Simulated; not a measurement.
Values are calculated unless marked as measured or tabulated.
All-electron atom: Sg IV in [Xe] 4f14 5d10 5f14 6s1 6p6 6d3 7p1 (not the ground configuration). Code: a radial shooting solver on a logarithmic mesh with Libxc functionals. Model: scalar-relativistic Kohn-Sham, AM05, spin-polarised, spherical densities, point nucleus; open shells are filled with parallel spins first (spin-orbit coupling, left out, can overturn this in heavy ions).

X-ray form factor f0, the Fourier transform of the density (f0(0) = 103):

sin(theta)/lambda (1/angstrom)  f0 (electrons)
0.05                                   101.947
0.1                                     99.092
0.15                                    95.097
0.2                                     90.557
0.25                                    85.845
0.3                                     81.169
0.4                                     72.416
0.5                                     64.859
0.6                                     58.535
0.8                                     48.793
1                                       41.754
1.25                                    35.342
1.5                                     30.386
2                                       22.553

The calculation behind this took 0.56 s (wall time) on one thread (processor not recorded).
